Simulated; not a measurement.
Someone proposes this structure and relaxes it. C2H8GaN, drawn as C[N](C)[GaH2].

```xyz
12

C     -0.5395    -1.1675    -0.2396
C     -0.9103     1.1261    -0.1061
Ga     1.7216     0.2660     0.3031
N      0.1126     0.1307    -0.3981
H     -0.1380    -1.5704     0.7215
H     -1.6363    -1.0818    -0.2534
H     -0.2315    -1.7806    -1.1164
H     -0.5162     2.1479    -0.0597
H     -1.6900     0.9812    -0.8966
H     -1.3909     0.8028     0.8505
H      2.1118    -0.0280     1.8378
H      3.1068     0.1736    -0.6430
```
Charge 0, spin multiplicity 1.

Calculation: PBE0/def2-TZVP, restricted as run.

After 24 energy evaluations the energy has fallen by 33.0 kcal/mol and the intended bonds are there. The end point (C2v): minimum.

Final geometry:
Distances (Å): C1–N4 1.440, C1–H5 1.100, C1–H6 1.100, C1–H7 1.092, C2–N4 1.440, C2–H8 1.092, C2–H9 1.100, C2–H10 1.100, Ga3–N4 1.822, Ga3–H11 1.562, Ga3–H12 1.562; angles (°): N4–C1–H5 111.6, N4–C1–H6 111.6, N4–C1–H7 110.8, H5–C1–H6 107.0, H5–C1–H7 107.9, H6–C1–H7 107.9, N4–C2–H8 110.8, N4–C2–H9 111.6, N4–C2–H10 111.6, H8–C2–H9 107.9, H8–C2–H10 107.9, H9–C2–H10 107.0, N4–Ga3–H11 116.1, N4–Ga3–H12 116.1, H11–Ga3–H12 127.7, C1–N4–C2 112.8, C1–N4–Ga3 123.6, C2–N4–Ga3 123.6.

Another start of this set ends 29.8 kcal/mol lower at this level ([CH3][Ga]([CH3])[NH2]; C2v). Bonds are judged by distance (1.2 times the sum of covalent radii, 1.32 for bridging hydrogen, 1.5 where pieces are held stiffly; atoms across a flat four-ring of two O, N, S or halogen bridges, and doubly bridged s-block atoms, are not joined).
